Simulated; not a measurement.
`C#C[SiH](OC)OC` → `C#C` + `CO[Si]OC`  (silylene formation by 1,1-elimination)

Computed with an electronic-structure code on PBE0-D4/def2-TZVP structures; ΔE is electronic, products minus reactants. CBS: MP2 limit from def2 TZ/QZ plus the TZ coupled-cluster correction, frozen cores. This one scheme is used for every species. DFT in def2-TZVPP. B3LYP here is the variant with VWN-RPA as its local correlation; programs differ in this. One conformer a species, not always the lowest.

```
             level  ΔE (kJ/mol)  difference from CCSD(T)/CBS
            PBE-D4        172.6                        -16.7
         r2SCAN-D4        200.0                         10.7
           PBE0-D4        191.8                          2.5
          B3LYP-D4        175.9                        -13.4
           ωB97X-V        193.7                          4.4
           ωB97M-V        177.4                        -11.9
            B2PLYP        178.4                        -10.9
               PBE        164.4                        -24.9
            r2SCAN        197.3                          8.0
              PBE0        184.5                         -4.8
             B3LYP        163.3                        -26.0
     HF/def2-TZVPP        192.9                          3.6
    MP2/def2-TZVPP        200.9                         11.6
SCS-MP2/def2-TZVPP        194.0                          4.7
   CCSD/def2-TZVPP        186.6                         -2.7
CCSD(T)/def2-TZVPP        186.4                         -2.9
     HF/def2-QZVPP        192.6                          3.3
    MP2/def2-QZVPP        202.4                         13.1
SCS-MP2/def2-QZVPP        196.2                          6.9
      HF/CBS(def2)        192.5                          3.2
     MP2/CBS(def2)        203.8                         14.5
    CCSD/CBS(def2)        189.5                          0.2
       CCSD(T)/CBS        189.3                            0
```

Largest T1 diagnostic among the species: 0.014.

From PBE to PBE0 (25 % exact exchange), in def2-TZVPP and without D4, ΔE moves by +20.1 kJ/mol. The D4 term adds +12.6 kJ/mol with B3LYP and +7.3 kJ/mol with PBE0; it sums over pairs of atoms, weighted by their polarisabilities, and B3LYP, whose exchange is more repulsive, gets the larger term.

CCSD(T)/CBS has its own doubt, a few kJ/mol and more with outer-core shells, so smaller differences from it don't rank the levels.

Wall-clock times of runs on species here (4 to 15 atoms): PBE-D4/def2-TZVPP single point (3 runs), 0.4 to 3.1 s each on 2 to 4 threads, plus one NVIDIA H100 GPU for one of the runs; B3LYP-D4/def2-TZVPP single point (3 runs), 0.45 to 4.7 s each on 2 to 4 threads, plus one NVIDIA H100 GPU for one of the runs; CCSD(T)/def2-QZVPP single point, 10 s on 2 threads; PBE0-D4/def2-TZVP vibrational analysis (2 runs), 6 s to 2.4 min each on 2 to 4 threads. The processor was AMD EPYC 7R13 (where recorded). Some hosts and some GPUs were shared, and the program was a development build.
